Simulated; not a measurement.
The gradient vanishes at this geometry of Ga2H6, reached from a start meant as Ga2(mu-H)2H4 (point group D2h).

```xyz
8

Ga     1.2848    -0.0036    -0.0044
Ga    -1.2848     0.0036     0.0045
H      0.0033     1.1775    -0.0028
H      1.9469    -0.0015     1.3911
H      1.9358    -0.0095    -1.4050
H     -0.0033    -1.1775     0.0040
H     -1.9372     0.0095     1.4045
H     -1.9455     0.0015    -1.3916
```
Charge 0, spin multiplicity 1.

Problem. A frequency calculation with frozen-core MP2/def2-TZVP, restricted as run follows. What does it show?

Solution. Minimum. Vibrational wavenumbers (cm⁻¹): 219, 242, 423, 476, 489, 670 (the lowest ones).
